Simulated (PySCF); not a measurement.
## Vertical excitation energies

Compound: C3H9ClSi2.
Atom-mapped SMILES: `[CH3:1]/[CH:2]=[C:3](/[Cl:4])[SiH2:5][SiH3:6]` (hydrogens: H7, H8, H9 on C1; H10 on C2; H11, H12 on Si5; H13, H14, H15 on Si6)

Structure used (GFN2-xTB), in Å, numbered top down from 1:
```xyz
15
C3H9ClSi2 angstrom
C      1.8275   -1.2655   -0.2777
C      1.7543    0.0282    0.4587
C      0.7956    0.9307    0.3070
Cl     0.8654    2.3704    1.2969
Si    -0.7553    0.9130   -0.7831
Si    -2.4971   -0.0523    0.3943
H      2.7381   -1.2997   -0.8758
H      0.9696   -1.4043   -0.9281
H      1.8714   -2.0910    0.4324
H      2.5642    0.2043    1.1578
H     -0.9727    2.3144   -1.1580
H     -0.4195    0.2170   -2.0361
H     -2.8434    0.6844    1.6113
H     -2.1928   -1.4275    0.8044
H     -3.7098   -0.1142   -0.4260
```

Computed with TDDFT CAM-B3LYP/def2-SVPD, vertical, gas phase, core orbitals frozen in the response in PySCF.

Question: Predict the UV-vis stick spectrum at this level.

Answer: 

```json
{"state": "S1", "E (eV)": "6.12", "E (kJ/mol)": "590", "λ (nm)": "202.6", "f": "0.239", "|μ| (D)": "3.21", "main configurations (H = HOMO, L = LUMO)": "H→L (79%), H→L+1 (8%)"}
{"state": "S2", "E (eV)": "6.26", "E (kJ/mol)": "604", "λ (nm)": "198.0", "f": "0.059", "|μ| (D)": "1.58", "main configurations (H = HOMO, L = LUMO)": "H→L+2 (27%), H→L+1 (20%), H→L (15%)"}
{"state": "S3", "E (eV)": "6.62", "E (kJ/mol)": "639", "λ (nm)": "187.2", "f": "0.013", "|μ| (D)": "0.71", "main configurations (H = HOMO, L = LUMO)": "H-1→L (37%), H→L+1 (30%), H→L+5 (10%)"}
{"state": "S4", "E (eV)": "6.71", "E (kJ/mol)": "647", "λ (nm)": "184.9", "f": "0.023", "|μ| (D)": "0.96", "main configurations (H = HOMO, L = LUMO)": "H-1→L (45%), H→L+1 (22%), H→L+3 (16%)"}
{"state": "S5", "E (eV)": "6.99", "E (kJ/mol)": "675", "λ (nm)": "177.3", "f": "0.0079", "|μ| (D)": "0.54", "main configurations (H = HOMO, L = LUMO)": "H→L+3 (35%), H→L+4 (31%), H→L+5 (9%)"}
{"state": "S6", "E (eV)": "7.04", "E (kJ/mol)": "679", "λ (nm)": "176.1", "f": "0.0051", "|μ| (D)": "0.44", "main configurations (H = HOMO, L = LUMO)": "H→L+2 (51%), H→L+3 (18%), H→L+4 (11%)"}
{"state": "S7", "E (eV)": "7.43", "E (kJ/mol)": "717", "λ (nm)": "166.8", "f": "0.0087", "|μ| (D)": "0.56", "main configurations (H = HOMO, L = LUMO)": "H-1→L+1 (21%), H-1→L+3 (18%), H-1→L+2 (16%)"}
{"state": "S8", "E (eV)": "7.53", "E (kJ/mol)": "727", "λ (nm)": "164.6", "f": "0.087", "|μ| (D)": "1.74", "main configurations (H = HOMO, L = LUMO)": "H→L+5 (26%), H-2→L (25%), H→L+4 (13%)"}
```

Triplets (Tamm–Dancoff): T1 3.94 eV, H→L (82%); T2 5.83 eV, H→L+1 (21%), H→L+2 (21%), H→L+4 (19%); T3 6.20 eV, H-1→L (57%), H→L+1 (11%).

The lowest singlet comes at 203 nm (590 kJ/mol) in the ultraviolet; it is strong; its leading configuration is HOMO→LUMO (79%). The lowest level is also the most intense of those listed (f = 0.239). Löwdin shares by element: HOMO carbon 58%, chlorine 27% (atoms not listed hold the other 15%); LUMO carbon 51% or more, silicon 21% (atoms not listed hold the other 28%). The oscillator strengths of these states sum to 0.442; summed over the whole spectrum of an exact calculation they would give the number of electrons, 72 (Thomas–Reiche–Kuhn). Weighted by f, the mean energy of these states is 6.51 eV. Of the 8 states listed, 5 reach f = 0.01 and none stays under 0.0005. No computed singlet lies in the visible range (380 to 750 nm); the lowest, at 203 nm, stands 2.86 eV above its violet end (3.26 eV). The window holds the lowest 8 singlets.

One conformer stands for the species.

Run time: the TDDFT CAM-B3LYP/def2-SVPD run behind this (15 atoms in its input) needed 46 s of wall time on one thread of Arm Neoverse V1, with a peak memory of 0.95 GiB. The host was shared, so the time is rough.
